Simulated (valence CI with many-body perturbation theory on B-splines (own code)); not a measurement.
# Fr73+: calculated level list

Method: configuration interaction combined with many-body perturbation theory (CI+MBPT): four valence electrons over a frozen Dirac-Fock core [Ne], a basis of 11 s, 11 p, 10 d, 8 f, 5 g, 2 h functions for each j, with the one-electron correlation potential Σ1 (screened to all orders), the two-electron term Σ2, the three-electron term Σ3, Breit, model QED; selected single and double excitations, second order for the rest, scaled by the run's own slope (own B-spline code, finite nucleus).

No measured spectrum was set against this ion. As an estimate, large intervals hold to a few tenths of a per cent, small ones and those within an open d or f shell to about a per cent. Among the levels kept, up to 590 cm⁻¹ of a level comes from second order outside the variational space, and about a tenth of that is noise between levels of different J, which matters for small intervals.

Levels 1 to 45 of 165, with energies above the lowest level, (3s^2 3p1/2^2) J=0. "Leading %" is the weight of the configuration and term that name the level; weights of strongly mixed levels are sums over their largest components and can fall short, so below about 35 % the name and the second component can differ from the true leading terms, or belong to a minority configuration. In the jj column 3d3/2^4 stands for four electrons in 3d with j = 3/2. Lifetimes count E1, E2, E3, M1 and M2 decay at the calculated energies, and are blank where another channel may lead or the interval is too uncertain; long ones can be off by a factor of two.

| No. | Configuration | Term | J | E (eV) | Leading % | Lifetime | Second component | Leading jj |
| --- | --- | --- | --- | --- | --- | --- | --- | --- |
| 1 | 3s2 3p2 | 3P | 0 | 0.0 | 68 |  | 32 % 3s2 3p2 1S | 3s^2 3p1/2^2 (100 %) |
| 2 | 3s2 3p2 | 3P | 1 | 775.4 | 100 | 354 ps |  | 3s^2 3p1/2 3p3/2 (100 %) |
| 3 | 3s2 3p2 | 1D | 2 | 786.4 | 65 | 9.56 ns | 34 % 3s2 3p2 3P | 3s^2 3p1/2 3p3/2 (100 %) |
| 4 | 3s 3p3 | 3P° | 2 | 997.3 | 48 | 21.8 ps | 25 % 3s 3p3 5S° | 3s 3p1/2^2 3p3/2 (98 %) |
| 5 | 3s 3p3 | 3D° | 1 | 1028.2 | 24 | 391 fs | 24 % 3s 3p3 1P° | 3s 3p1/2^2 3p3/2 (77 %) |
| 6 | 3s2 3p 3d | 3F° | 2 | 1045.6 | 74 | 59.3 ps | 19 % 3s2 3p 3d 1D° | 3s^2 3p1/2 3d3/2 (99 %) |
| 7 | 3s2 3p 3d | 3D° | 1 | 1104.3 | 40 | 50.2 fs | 24 % 3s2 3p 3d 1P° | 3s^2 3p1/2 3d3/2 (77 %) |
| 8 | 3s2 3p 3d | 3P° | 2 | 1242.2 | 47 | 1.33 ps | 34 % 3s2 3p 3d 3D° | 3s^2 3p1/2 3d5/2 (98 %) |
| 9 | 3s2 3p 3d | 3F° | 3 | 1244.6 | 48 | 1.82 ps | 29 % 3s2 3p 3d 1F° | 3s^2 3p1/2 3d5/2 (100 %) |
| 10 | 3s 3p2 3d | 3D | 1 | 1273.1 | 47 | 11.2 ps | 35 % 3s 3p2 3d 5F | 3s 3p1/2^2 3d3/2 (100 %) |
| 11 | 3s 3p2 3d | 3D | 2 | 1282.6 | 30 | 11.5 ps | 16 % 3s 3p2 3d 5F | 3s 3p1/2^2 3d3/2 (99 %) |
| 12 | 3s 3p2 3d | 3D | 3 | 1464.0 | 37 | 1.69 ps | 18 % 3s 3p2 3d 5D | 3s 3p1/2^2 3d5/2 (99 %) |
| 13 | 3s 3p2 3d | 3F | 2 | 1481.4 | 26 | 1.58 ps | 21 % 3s 3p2 3d 1D | 3s 3p1/2^2 3d5/2 (99 %) |
| 14 | 3s2 3p2 | 3P | 2 | 1571.2 | 65 | 71.0 ps | 34 % 3s2 3p2 1D | 3s^2 3p3/2^2 (99 %) |
| 15 | 3s2 3p2 | 1S | 0 | 1596.0 | 67 | 96.8 ps | 32 % 3s2 3p2 3P | 3s^2 3p3/2^2 (99 %) |
| 16 | 3s 3p3 | 3D° | 2 | 1759.1 | 49 | 474 fs | 45 % 3s 3p3 5S° | 3s 3p1/2 3p3/2^2 (96 %) |
| 17 | 3s 3p3 | 3D° | 3 | 1783.2 | 95 | 669 fs |  | 3s 3p1/2 3p3/2^2 (95 %) |
| 18 | 3s 3p3 | 3P° | 0 | 1795.1 | 82 | 397 fs | 17 % 3s2 3p 3d 3P° | 3s 3p1/2 3p3/2^2 (82 %) |
| 19 | 3s 3p3 | 1D° | 2 | 1812.0 | 51 | 199 fs | 16 % 3s2 3p 3d 3D° | 3s 3p1/2 3p3/2^2 (66 %) |
| 20 | 3s 3p3 | 3P° | 1 | 1814.4 | 28 | 244 fs | 19 % 3s 3p3 3S° | 3s 3p1/2 3p3/2^2 (77 %) |
| 21 | 3s 3p3 | 3P° | 1 | 1829.8 | 31 | 73.4 fs | 29 % 3s 3p3 3S° | 3s 3p1/2 3p3/2^2 (98 %) |
| 22 | 3s2 3p 3d | 3F° | 3 | 1867.1 | 48 | 113 fs | 38 % 3s2 3p 3d 1F° | 3s^2 3p3/2 3d3/2 (95 %) |
| 23 | 3s2 3p 3d | 3P° | 1 | 1876.9 | 42 | 57.8 fs | 30 % 3s2 3p 3d 3D° | 3s^2 3p3/2 3d3/2 (77 %) |
| 24 | 3s2 3p 3d | 3D° | 2 | 1877.7 | 35 | 46.2 fs | 25 % 3s 3p3 1D° | 3s^2 3p3/2 3d3/2 (63 %) |
| 25 | 3s2 3p 3d | 3P° | 0 | 1877.8 | 82 | 72.1 fs | 17 % 3s 3p3 3P° | 3s^2 3p3/2 3d3/2 (82 %) |
| 26 | 3s2 3p 3d | 3F° | 4 | 2009.6 | 99 | 194 ps |  | 3s^2 3p3/2 3d5/2 (99 %) |
| 27 | 3s 3p2 3d | 5F | 2 | 2013.7 | 32 | 1.37 ps | 14 % 3s 3p2 3d 3P | 3s 3p1/2 3p3/2 3d3/2 (81 %) |
| 28 | 3s 3p2 3d | 5D | 0 | 2020.4 | 76 | 6.16 ps | 14 % 3s 3p2 3d 3P | 3s 3p1/2 3p3/2 3d3/2 (96 %) |
| 29 | 3s2 3p 3d | 1D° | 2 | 2022.7 | 43 | 2.02 ps | 43 % 3s2 3p 3d 3P° | 3s^2 3p3/2 3d5/2 (98 %) |
| 30 | 3s 3p2 3d | 5D | 1 | 2023.3 | 49 | 3.73 ps | 23 % 3s 3p2 3d 5F | 3s 3p1/2 3p3/2 3d3/2 (100 %) |
| 31 | 3s 3p2 3d | 5F | 3 | 2030.4 | 41 | 3.37 ps | 35 % 3s 3p2 3d 3F | 3s 3p1/2 3p3/2 3d3/2 (99 %) |
| 32 | 3p4 | 3P | 2 | 2043.6 | 35 | 227 fs | 18 % 3p4 1D | 3p1/2^2 3p3/2^2 (53 %) |
| 33 | 3s2 3p 3d | 3D° | 3 | 2047.6 | 65 | 777 fs | 32 % 3s2 3p 3d 1F° | 3s^2 3p3/2 3d5/2 (97 %) |
| 34 | 3s 3p2 3d | 3G | 4 | 2052.0 | 32 | 15.4 ps | 20 % 3s 3p2 3d 1G | 3s 3p1/2 3p3/2 3d3/2 (98 %) |
| 35 | 3s2 3p 3d | 1P° | 1 | 2061.2 | 62 | 1.06 ps | 26 % 3s2 3p 3d 3P° | 3s^2 3p3/2 3d5/2 (98 %) |
| 36 | 3p4 | 1S | 0 | 2061.9 | 43 | 190 fs | 23 % 3p4 3P | 3p1/2^2 3p3/2^2 (66 %) |
| 37 | 3s 3p2 3d | 3F | 2 | 2068.3 | 53 | 197 fs | 9 % 3s 3p2 3d 3P | 3s 3p1/2 3p3/2 3d3/2 (86 %) |
| 38 | 3s 3p2 3d | 3D | 3 | 2078.2 | 32 | 104 fs | 18 % 3s 3p2 3d 1F | 3s 3p1/2 3p3/2 3d3/2 (98 %) |
| 39 | 3s 3p2 3d | 3P | 1 | 2083.8 | 29 | 97.6 fs | 25 % 3s 3p2 3d 5P | 3s 3p1/2 3p3/2 3d3/2 (99 %) |
| 40 | 3s 3p2 3d | 3G | 3 | 2088.2 | 39 | 93.9 fs | 20 % 3s 3p2 3d 3F | 3s 3p1/2 3p3/2 3d3/2 (99 %) |
| 41 | 3s 3p2 3d | 3D | 2 | 2089.4 | 25 | 64.5 fs | 17 % 3s 3p2 3d 5P | 3s 3p1/2 3p3/2 3d3/2 (83 %) |
| 42 | 3s 3p2 3d | 3D | 1 | 2089.7 | 47 | 82.2 fs | 14 % 3s 3p2 3d 1P | 3s 3p1/2 3p3/2 3d3/2 (99 %) |
| 43 | 3s 3p2 3d | 3F | 2 | 2121.5 | 22 | 51.1 fs | 16 % 3s2 3d2 3F | 3s 3p1/2 3p3/2 3d3/2 (65 %) |
| 44 | 3s 3p2 3d | 3D | 1 | 2123.7 | 40 | 46.5 fs | 23 % 3s 3p2 3d 3P | 3s 3p1/2 3p3/2 3d3/2 (98 %) |
| 45 | 3s 3p2 3d | 3P | 0 | 2128.1 | 41 | 59.9 fs | 20 % 3s2 3d2 3P | 3s 3p1/2 3p3/2 3d3/2 (46 %) |

The ionisation energy to 3s2 3p 2P°_1/2 of the next ion comes out as 9895.7 eV (NIST: 9890 ± 90 eV (theoretical)). All 165 levels together are meant to be complete up to 3231.3 eV.

Timing: the calculation behind this needed 2 min on one thread of AMD EPYC 7R43 (Zen 3). The host was shared with other jobs, which can slow a run.
